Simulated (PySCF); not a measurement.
Compound: C₆H₈F₃P.
Atom-mapped SMILES: `[F:1][C:2]([F:3])([F:4])[CH2:5][P:6]1[CH2:7][CH:8]=[CH:9][CH2:10]1`

Structure used (GFN2-xTB), in Å, numbered top down from 1:
```
atom  x, y, z in Å
F1    -3.2337   -1.5570    0.2294
C2    -2.4504   -0.5782   -0.2627
F3    -3.2119    0.5239   -0.3134
F4    -2.1927   -0.9189   -1.5358
C5    -1.2046   -0.3712    0.5524
P6    -0.3034    1.1659   -0.0608
C7     1.0943    1.0371    1.1716
C8     2.0432    0.0136    0.6271
C9     1.8713   -0.3318   -0.6359
C10    0.7465    0.3377   -1.3643
H11   -1.5179   -0.2054    1.5857
H12   -0.5800   -1.2651    0.4961
H13    0.7225    0.7886    2.1680
H14    1.5904    2.0101    1.2448
H15    2.8278   -0.3664    1.2616
H16    2.4961   -1.0328   -1.1658
H17    0.1586   -0.3524   -1.9717
H18    1.1351    1.1087   -2.0381
```

NICS = −σ at a ghost point: NICS(0) at the centroid of the ring atoms, NICS(1) 1 Å to either side along the normal of their mean plane, zz for the tensor component along that normal. Level: GIAO PBE0/pcSseg-1 (PySCF, non-relativistic, gas phase) on the GFN2-xTB geometry, one conformer.

Ring bond lengths (Å), with Mayer bond orders in brackets: P6–C7 1.868 (0.96), C7–C8 1.498 (1.01), C8–C9 1.321 (1.91), C9–C10 1.498 (1.01), C10–P6 1.867 (0.96).

Problem. Give the NICS values of each ring in ppm.

Solution. 
```json
{"ring": "P6–C7–C8–C9–C10", "type": "5-membered ring with P; formal bonds 1 double, 4 single", "NICS(0)": "-3.6", "NICS(1), two faces": "-3.4 / -4.3", "NICS(1)zz, two faces": "-5.4 / -6.0", "rms pucker (Å)": "0.10", "centre to ring atoms, mean (Å)": "1.36"}
```

Problem. What can be read from them?

Solution. 
- P6–C7–C8–C9–C10: mean NICS(1)zz -5.7 ppm, shielded. C7, C10 have four or more neighbours, and the NICS criterion for π rings isn't applied.

Problem. At the first NICS(1) probe listed for ring P6–C7–C8–C9–C10, 1 Å off the ring, how large is the induced field along the normal in 11.7 T applied along it?

Solution. NICSzz × B0 = -5.4 ppm × 11.7 T = -63 μT, against the applied field.

Problem. Give the inner angles of the rings and the Hirshfeld charges of the ring atoms.

Solution. 
- P6–C7–C8–C9–C10: P6 90.5° (+0.154 e), C7 106.3° (-0.115 e), C8 116.3° (-0.052 e), C9 116.5° (-0.050 e), C10 106.3° (-0.119 e); sum 536.0° against 540° for a flat convex ring.

Timing: the PBE0/pcSseg-1 NMR shielding run behind this (18 atoms in its input) needed 98 s on one thread of Arm Neoverse N1, with a peak memory of 0.96 GiB. The machine was shared with other jobs, which can slow a run.
